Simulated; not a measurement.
Consider the ligand exchange at the Si–C bond: `C#CC(=C)[SiH3]` + `CN[SiH2]F` → `CN([SiH3])[SiH2]F` + `C#CC=C`.

Gas-phase electronic energies from the program, PBE0-D4/def2-TZVP geometries. CBS: MP2 limit from def2 TZ/QZ plus the TZ coupled-cluster correction, frozen cores. Each species was taken in one conformer, which may not be the lowest.

```csv
species,HF/CBS(def2) energy (Eh)
`C#CC(=C)[SiH3]`,-443.89472
`CN[SiH2]F`,-484.39245
`CN([SiH3])[SiH2]F`,-774.53076
`C#CC=C`,-153.77647
```

Question: Work out ΔE.

Answer: ΔE = (-774.53076) + (-153.77647) − (-443.89472) − (-484.39245) = -0.02006 Eh = -52.7 kJ/mol. CCSD(T)/CBS gives -49.7 kJ/mol.

Largest T1 diagnostic among the species: 0.013.

From PBE to PBE0 (25 % exact exchange), in def2-TZVPP and without D4, ΔE moves by −3.2 kJ/mol.

Wall times of runs on species here: PBE0-D4/def2-TZVP vibrational analysis (2 runs), 33 s to 3.2 min each. They ran on 2 to 4 threads of AMD EPYC 7R13 or Arm Neoverse V2. Shared hosts; development build.
